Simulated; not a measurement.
The numbers below are computed, except where a source is named.
All-electron atom: the lanthanum ion La4+ in [Kr] 4d10 5s2 5p5.

Level of theory: scalar-relativistic Kohn-Sham, PBEsol, spin-polarised, spherical densities, finite nucleus; open shells are filled with parallel spins first (spin-orbit coupling, left out, can overturn this in heavy ions); Fermi nuclear charge, rms radius 4.855 fm (a radial shooting solver on a logarithmic mesh with Libxc functionals).

Energy parts (eV):
| part | energy |
|---|---|
| total | -230928.26 |
| kinetic | 244236.07 |
| electron-nucleus | -556938.34 |
| Hartree | 87179.89 |
| exchange-correlation | -5405.88 |

Orbitals (lengths in bohr, moments of r in powers of bohr; <r^-3> diverges for s and p1/2; r(90%) holds 90 % of the orbital's charge):
\begin{tabular}{lrrrrr}
orbital & occ. & eigenvalue (eV) & <r^4> & r(90%) & <r^-3> \\ \hline
1s up & 1 & -38768.98 & 1.920e-06 & 0.0452 & - \\
1s down & 1 & -38768.91 & 1.920e-06 & 0.0452 & - \\
2s up & 1 & -6204.425 & 0.0003190 & 0.166 & - \\
2s down & 1 & -6204.387 & 0.0003190 & 0.166 & - \\
2p up & 3 & -5565.998 & 0.0002327 & 0.153 & 7483 \\
2p down & 3 & -5565.938 & 0.0002327 & 0.153 & 7483 \\
3s up & 1 & -1356.899 & 0.01310 & 0.419 & - \\
3s down & 1 & -1356.839 & 0.01310 & 0.419 & - \\
3p up & 3 & -1153.000 & 0.01369 & 0.424 & 1484 \\
3p down & 3 & -1152.932 & 0.01369 & 0.424 & 1484 \\
3d up & 5 & -859.7413 & 0.01146 & 0.407 & 203.8 \\
3d down & 5 & -859.6762 & 0.01146 & 0.407 & 203.8 \\
4s up & 1 & -303.9982 & 0.3386 & 0.939 & - \\
4s down & 1 & -303.8707 & 0.3383 & 0.939 & - \\
4p up & 3 & -237.6218 & 0.4449 & 1.01 & 318.0 \\
4p down & 3 & -237.4882 & 0.4439 & 1.01 & 318.0 \\
4d up & 5 & -141.5378 & 0.7517 & 1.15 & 35.72 \\
4d down & 5 & -141.3608 & 0.7464 & 1.15 & 35.77 \\
5s up & 1 & -75.0211 & 9.360 & 2.15 & - \\
5s down & 1 & -74.1419 & 9.371 & 2.15 & - \\
5p up & 3 & -57.4835 & 15.34 & 2.44 & 53.08 \\
5p down & 2 & -56.5814 & 15.52 & 2.45 & 53.10 \\
\end{tabular}

The highest occupied level is 5p down at -56.581 eV. For comparison, the ionisation energy in NIST's Atomic Spectra Database is 62 eV (semi-empirical). In exact Kohn-Sham theory the highest level is minus the ionisation energy, but local and semilocal functionals leave it too shallow, through self-interaction and a potential that decays too fast; potentials with the right tail come closer. The density falls to 0.001 e/bohr^3 at r = 3.34 bohr. Summed over all electrons, <r^2> = 34.08 bohr^2, which gives a Langevin (diamagnetic) susceptibility term of -27 x 10^-6 cm^3/mol. Spin moment in Bohr magnetons: 1.

Cost: the run behind this needed 0.21 s of wall time on one thread (processor not recorded).
